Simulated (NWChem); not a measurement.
```
         SMILES            formula  geometry optimised at
-  ------------  -----------------  ---------------------
A      FB(Br)Br              BBr2F          PBE0/def2-SVP
B       NB(N)Cl            BN2H4Cl    PBE-D3(BJ)/def2-SVP
C  C[O][Ge][Cl]  CH3ClGeO, singlet          PBE0/def2-SVP
D       CC(Cl)C             C3H7Cl          PBE0/def2-SVP
```

Q: Rank by dipole moment, lowest first, as NWChem gives it at LDA (Slater exchange, VWN5)/def2-SVP. Flexible species stand in one conformer each, which need not be the lowest.

A: A (0.28 D), C (1.15 D), D (1.89 D), B (2.89 D)
